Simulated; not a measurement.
Abstraction of Br: GeH2Br2 + C2H5Si → GeH2Br + C2H5BrSi

Species: GeH2Br2 `[Br][GeH2][Br]`, singlet; C2H5Si `C=C[SiH2]`, doublet; GeH2Br `[GeH2][Br]`, doublet; C2H5BrSi `C=C[SiH2]Br`, singlet. A radical takes Br: the energy is the difference in strength between the Ge–Br bond broken and the Si–Br bond made.

Shapes, held fixed at every level: PBE0-D4/def2-TZVP. Flexible molecules stand in one conformer, not always the lowest. Programs: an electronic-structure code. The zero-point and thermal change to 298 K, harmonic and unscaled (PBE0-D4/def2-TZVP), is +1.5 kJ/mol.

```tsv
level	kind	ΔH(298 K) (kJ/mol)	core time (sum over the molecules)
HF/def2-SVP	Hartree–Fock	-33.5	–
HF/def2-TZVPP	Hartree–Fock	-38.8	–
SPW92/def2-TZVPP	LDA	-38.7	15 s
PBE-D4/def2-TZVPP	GGA	-37.8	30 s
B3LYP-D4/def2-TZVPP	global hybrid	-43.2	56 s
PBE0-D4/def2-TZVPP	global hybrid	-39.5	40 s
wB97M-V/def2-TZVPP	range-separated hybrid	-54.2	2.5 min
B2PLYP/def2-TZVPP	double hybrid	-44.9	66 s
```

B2PLYP/def2-TZVPP gives ΔH(298 K) = -44.9 kJ/mol; the levels span -54.2 to -33.5. The median of the levels is -39.1. No measured value is set beside it here. Spin contamination: C2H5Si (⟨S²⟩ up to 0.90). Open shells run unrestricted. Relativity is left out for Br, Ge. Outer-core shells of Br, Ge are correlated, in sets that cover them unevenly. Core time is wall time times threads, on shared x86 and Arm servers, and rough.

Run times: 36 timed runs behind this (inputs of 4 to 9 atoms) took 0.75 s to 2 min of wall time each (median 4.1 s), on 2 to 4 threads of Intel Xeon at 2.6 GHz (where recorded). Of these: PBE-D4/def2-TZVPP single point (4 runs), 1.2 to 3.4 s each; PBE0-D4/def2-TZVP vibrational analysis (4 runs), 29 s to 1.7 min each. Each time covers all that its run computed. Some hosts were shared with other jobs. The program was a development build.
